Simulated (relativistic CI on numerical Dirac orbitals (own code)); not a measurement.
# What each ingredient does to the levels of Ac43+

Base calculation: Dirac-Coulomb-Breit CI, orbitals from a KLI potential per configuration, a model potential for QED, unscaled Slater integrals.

Configuration list (outside the closed core [Ar] 3d10): 4s²4p⁶4d¹⁰, 4s²4p⁶4d⁹4f, 4s²4p⁵4d¹⁰4f, 4s4p⁶4d¹⁰4f, 4s²4p⁶4d⁹5s, 4s²4p⁶4d⁹5p, 4s²4p⁶4d⁹5d, 4s²4p⁵4d¹⁰5s, 4s²4p⁶4d⁹5f, 4s²4p⁵4d¹⁰5p, 4s²4p⁶4d⁹5g, 4s²4p⁶4d⁹6s, 4s²4p⁵4d¹⁰5d, 4s4p⁶4d¹⁰5s, 4s²4p⁶4d⁹6p, 4s²4p⁶4d⁹6d, 4s²4p⁵4d¹⁰5f, 4p⁶4d¹⁰4f², 4p⁶4d⁹4f³, 4p⁵4d¹⁰4f³, 4p⁶4d⁹4f²5s, 4p⁶4d⁹4f²5p, 4p⁶4d⁹4f²5d. Double excitations out of closed p, d and f shells are left out; levels of such configurations are missing from the list, as are those of other unlisted configurations, and high levels can miss mixing partners. These lack a partner that the ground configuration has and come out too high: 4s²4p⁵4d¹⁰5s, 4s²4p⁶4d⁹5f, 4s²4p⁵4d¹⁰5p, 4s²4p⁶4d⁹5g, 4s²4p⁶4d⁹6s.

Variants: (1) Breit term removed; (2) one mean potential for all configurations. Shifts of the energy above 4s²4p⁶4d¹⁰ ¹S0, in eV, for the lowest level and the first level of each name with at least 55 % of one term (blank where a level changes its place among those of its configuration and J or its character, or is not in the variant):

```tsv
Level	Base	Δ(1)	Δ(2)
4s²4p⁶4d¹⁰ ¹S0	0.000	0.000	0.000
4s²4p⁶4d⁹4f ³P°0	263.814	+0.477	-0.244
4s²4p⁶4d⁹4f ³P°1	267.866	+0.653	-0.244
4s²4p⁶4d⁹4f ³H°5	273.160	+0.877	-0.244
4s²4p⁶4d⁹4f ³F°3	277.736	+0.719	-0.244
4s²4p⁶4d⁹4f ³H°6	283.241	+1.393	-0.245
4s²4p⁶4d⁹4f ³F°4	289.871	+1.210	-0.245
4s²4p⁶4d⁹4f ³G°5	292.212	+1.242	-0.245
4s²4p⁶4d⁹4f ³D°1	299.608	+1.118	-0.247
4s²4p⁶4d⁹4f ³H°4	317.155	+1.649	-0.246
4s²4p⁶4d⁹4f ³G°3	326.681	+1.512	-0.246
4s²4p⁶4d⁹4f ¹P°1	368.233	+1.385	-0.265
4s²4p⁵4d¹⁰4f ³D1	561.959	+2.189	-0.323
4s²4p⁵4d¹⁰4f ³D2	568.096	+2.322	-0.323
```

At this charge energies of transitions that change n are usually good to better than 1 %, and those within a shell (Δn = 0) to a few per cent.

Ionisation energy from the two ground configurations alone: base 2297.76 eV; Breit term removed 2299.12 eV. The NIST ASD value (theoretical) is 2298 eV.

LS names give the leading component of a level, which can be under half, so a name can repeat, a term be missing and a line seem to break the LS rules.

Cost: 3 timed runs behind this took 1.9 to 3.9 s of wall time each, on one thread of Arm Neoverse V1. The hosts were shared, so the times are rough.
